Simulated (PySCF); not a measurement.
A side-by-side comparison of computed properties.

First species: C5H11OP.
SMILES: `C=C[P@@H](=O)CCC`

Second species: C6H7ClO.
Numbering: `[O:1]=[C:2]([Cl:3])[C:4]1=[CH:5][CH2:6][CH2:7][CH2:8]1` (hydrogens: H9 on C5; H10, H11 on C6; H12, H13 on C7; H14, H15 on C8)

Structure used (GFN2-xTB), in Å, numbered top down from 1:
```xyz
15
C6H7ClO angstrom
O      2.9783   -0.8233    0.4858
C      2.2967    0.0039   -0.0316
Cl     3.0813    1.3767   -0.8564
C      0.8530    0.0602   -0.0830
C      0.0731    0.9598   -0.6926
C     -1.3722    0.6402   -0.5256
C     -1.3880   -0.4343    0.5748
C      0.0333   -1.0159    0.5862
H      0.4137    1.8053   -1.2640
H     -1.9618    1.5202   -0.2678
H     -1.7641    0.2527   -1.4706
H     -2.1418   -1.1971    0.3950
H     -1.6019    0.0315    1.5367
H      0.0996   -1.9367    0.0022
H      0.3964   -1.2354    1.5889
```

Levels: B3LYP/def2-SVPD for HOMO energy, LUMO energy, HOMO–LUMO gap and static isotropic polarisability; TDDFT B3LYP/def2-SVPD for lowest singlet excitation; TDA B3LYP/def2-SVPD for lowest triplet excitation (Tamm–Dancoff). Geometries: GFN2-xTB. All species are isolated and taken at one optimised geometry, non-relativistic unless stated. Electronic properties by PySCF.

The conformers computed, where there is a choice (atom-mapped SMILES and torsion angles):
- `[CH2:1]=[CH:2][P@@H:3](=[O:4])[CH2:5][CH2:6][CH3:7]`: C1–C2–P3–O4 -3°, C2–P3–C5–C6 -171°, P3–C5–C6–C7 -64°

The conformers of `O=C(Cl)C1=CCCC1` aren't listed.

Values for the first species:

* HOMO energy: -7.53 eV
* LUMO energy: -0.88 eV
* HOMO–LUMO gap: 6.65 eV
* Lowest singlet excitation: 5.70 eV
* Lowest triplet excitation (Tamm–Dancoff): 4.46 eV
* Static isotropic polarisability: 87.8 au

Estimate the same properties for the second species, and the change in each.

```tsv
property	first	second	second less first
HOMO energy	-7.53 eV	-7.67 eV	-0.14 eV
LUMO energy	-0.88 eV	-2.31 eV	-1.43 eV
HOMO–LUMO gap	6.65 eV	5.36 eV	-1.29 eV
lowest singlet excitation	5.70 eV	4.37 eV	-1.33 eV
lowest triplet excitation (Tamm–Dancoff)	4.46 eV	3.33 eV	-1.13 eV
static isotropic polarisability	87.8 au	87.6 au	-0.2 au
```

On the first: In wavenumbers S1 is 46000 cm⁻¹ (1 eV = 8065.54 cm⁻¹). S1 lies 0.95 eV below the HOMO–LUMO gap; its leading configuration is HOMO→LUMO, weight 0.59, beside HOMO−1→LUMO, weight 0.40.

On the second: The vertical singlet–triplet gap S1 − T1 is 1.04 eV (TDDFT singlet less Tamm–Dancoff triplet; S1: HOMO−1→LUMO, weight 0.96; T1: HOMO→LUMO, weight 0.94). The polarisability is 12.99 Å³ as a volume (1 au = 0.148185 Å³), or 1.29 au for each of the 68 electrons.

Time and hardware: of two timed runs behind this (TDDFT B3LYP/def2-SVPD; inputs of 15 to 18 atoms), the shorter needed 43 s of wall time and the longer 57 s, on one thread of Arm Neoverse V2. The hosts were shared with other jobs.
